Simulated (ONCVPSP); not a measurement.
# cerium: what ONCVPSP 4.0.1 does with a changed input

Command:

```bash
oncvpsp.x < Ce.dat > Ce.out
```

Input:

```
# ATOM AND REFERENCE CONFIGURATION
# atsym  z   nc   nv     iexc    psfile
  Ce 58.00    8    5        3      upf
#
#   n    l    f
    1    0    2.00
    2    0    2.00
    2    1    6.00
    3    0    2.00
    3    1    6.00
    3    2   10.00
    4    0    2.00
    4    1    6.00
    4    2   10.00
    4    3    2.00
    5    0    2.00
    5    1    6.00
    6    0    0.00
#
# PSEUDOPOTENTIAL AND OPTIMIZATION
# lmax
    3
#
#   l,   rc,      ep,       ncon, nbas, qcut
    0    2.85    0.00    4    8    4.40
    1    2.45    0.00    3    6    7.10
    2    0.90    0.00    5   10   14.40
    3    1.80    0.00    3    8    9.50
#
# LOCAL POTENTIAL
# lloc, lpopt,  rc(5),   dvloc0
    4    5    0.55    0.00
#
# VANDERBILT-KLEINMAN-BYLANDER PROJECTORs
# l, nproj, debl
    0    2    2.30
    1    2    1.40
    2    2    2.20
    3    2    2.70
#
# MODEL CORE CHARGE
# icmod, fcfact, rcfact
    0    0.00    0.00
#
# LOG DERIVATIVE ANALYSIS
# epsh1, epsh2, depsh
   -5.00    5.00    0.04
#
# OUTPUT GRID
# rlmax, drl
    6.00    0.01
#
# TEST CONFIGURATIONS
# ncnf
    4
# nvcnf
#   n    l    f
    6
    4    2   10.00
    4    3    1.00
    5    0    2.00
    5    1    6.00
    6    0    2.00
    5    2    1.00
#
    6
    4    2   10.00
    4    3    1.00
    5    0    2.00
    5    1    6.00
    6    0    1.00
    5    2    1.00
#
    6
    4    2   10.00
    4    3    1.00
    5    0    2.00
    5    1    6.00
    6    0    0.00
    5    2    1.00
#
    6
    4    2   10.00
    4    3    1.00
    5    0    2.00
    5    1    6.00
    6    0    2.00
    6    1    1.00
#
```

This is an input that runs to its end, with one change: occupation of the last valence shell set to 0.00. The unchanged file is no sound one. Note: ghosts flagged at negative energy: s at -932.8 eV, s at -70.9 eV, p at -572.3 eV; GHOST(+) flagged for f at 127.3 eV. A true bound ghost makes a file unfit for plane-wave use.

Q: How does the run end?

A: The program refuses the input: "test_data: f <= 0.0, reference configuration line 13".

```
ONCVPSP  (Optimized Norm-Conservinng Vanderbilt PSeudopotential)
scalar-relativistic version 4.0.1

test_data: f <= 0.0, reference configuration line  13
ERROR: test_data found   1 ERROR; stopping
```
